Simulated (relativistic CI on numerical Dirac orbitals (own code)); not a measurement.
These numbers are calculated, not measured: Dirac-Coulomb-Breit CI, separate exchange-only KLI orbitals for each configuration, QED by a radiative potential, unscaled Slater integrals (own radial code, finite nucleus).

CI space (outside the closed core [Kr] 4d10): 4f14.5s2.5p6.5d9, 4f14.5s2.5p6.5d8.5f, 4f14.5s2.5p5.5d10, 4f14.5s2.5p6.5d8.6s, 4f14.5s2.5p6.5d8.5g, 4f14.5s2.5p5.5d9.5f, 4f14.5s.5p6.5d10, 4f14.5s2.5p6.5d7.5f.6s, 4f14.5s2.5p6.5d8.6p, 4f14.5s2.5p5.5d9.5g, 4f14.5s.5p6.5d9.5f, 4f14.5s2.5p6.5d7.6s.6p, 4f14.5s2.5p6.5d8.6d, 4f14.5s2.5p6.5d7.5f.5g, 4f14.5s2.5p5.5d9.6s, 4f14.5s.5p6.5d9.5g, 4f14.5s2.5p6.5d8.6f, 4f14.5s2.5p6.5d8.7s, 4f14.5s2.5p5.5d9.6p, 4f14.5s2.5p6.5d8.7p, 4f13.5s2.5p6.5d10, 4f14.5p6.5d10.5f, 4f14.5p6.5d10.6p, 4f14.5s2.5p6.5d7.6s2, 4f14.5s2.5p6.5d6.5f.6s2, 4f14.5s2.5p6.5d6.5g.6s2, 4f14.5s2.5p5.5d7.5f.6s2, 4f14.5p6.5d10.6s, 4f14.5p5.5d10.5f.6s, 4f14.5p6.5d10.5g, 4f14.5p5.5d10.5f.5g, 4f14.5p6.5d9.6s2, 4f14.5p6.5d8.5f.6s2, 4f14.5p5.5d10.6s2, 4f14.5p6.5d8.5g.6s2, 4f14.5p5.5d9.5f.6s2. Double excitations out of closed p, d and f shells are left out; levels of such configurations are missing from the list, as are those of other unlisted configurations, and high levels can miss mixing partners.

At this charge energies of transitions that change n are usually good to better than 1 %, and those within a shell (Δn = 0) to a few per cent.

Outline of the computed level scheme of Ds XXXIV. Lowest level of each configuration: 4f14.5s2.5p6.5d9 2D_5/2 at 0.000 eV; 4f14.5s2.5p6.5d8.5f 4P°_3/2 at 188.564 eV; 4f14.5s2.5p5.5d10 2P°_3/2 at 193.907 eV; 4f14.5s2.5p6.5d8.6s 4F_9/2 at 226.155 eV.

Some strong electric-dipole decays among the lowest 45 levels: 4f14.5s2.5p6.5d8.5f 2F°_5/2 → 4f14.5s2.5p6.5d9 2D_5/2 (4.6e+11 s⁻¹); 4f14.5s2.5p6.5d8.5f 4G°_7/2 → 4f14.5s2.5p6.5d9 2D_5/2 (3.9e+11 s⁻¹); 4f14.5s2.5p6.5d8.5f 2D°_3/2 → 4f14.5s2.5p6.5d9 2D_5/2 (3.3e+11 s⁻¹); 4f14.5s2.5p6.5d8.5f 2F°_7/2 → 4f14.5s2.5p6.5d9 2D_5/2 (3.5e+10 s⁻¹); 4f14.5s2.5p5.5d10 2P°_3/2 → 4f14.5s2.5p6.5d9 2D_5/2 (1.4e+10 s⁻¹); 4f14.5s2.5p6.5d8.5f 2F°_7/2 → 4f14.5s2.5p6.5d9 2D_5/2 (7.2e+09 s⁻¹); 4f14.5s2.5p6.5d8.5f 4H°_7/2 → 4f14.5s2.5p6.5d9 2D_5/2 (6.3e+09 s⁻¹).

LS names give the leading component of a level, which can be under half, so a name can repeat, a term be missing and a line seem to break the LS rules.

Run time: the calculation behind this took 11 s (wall time) on one thread of Arm Neoverse V2. The host was shared, so the time is rough.
